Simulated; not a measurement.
Species: neutral moscovium. Configuration: [Rn] 5f14 6d10 7s1 7p4 (a chosen configuration; the ground configuration is not known). Method: scalar-relativistic Kohn-Sham, PBE, spin-polarised, spherical densities, finite nucleus; open shells are filled with parallel spins first (spin-orbit coupling, left out, can overturn this in heavy ions); Fermi nuclear charge, rms radius 6.1 fm (estimated from 0.836 A^(1/3) + 0.57 fm); computed with a radial shooting solver on a logarithmic mesh with Libxc functionals.

X-ray form factor f0, the Fourier transform of the density (f0(0) = 115):

sin(theta)/lambda (1/angstrom),f0 (electrons)
0.05,113.284
0.1,109.019
0.15,103.727
0.2,98.298
0.25,93.028
0.3,88.000
0.4,78.831
0.5,70.973
0.6,64.345
0.8,53.909
1,46.100
1.25,38.912
1.5,33.662
2,25.926

The calculation behind this took 0.51 s of wall time on one thread (processor not recorded).
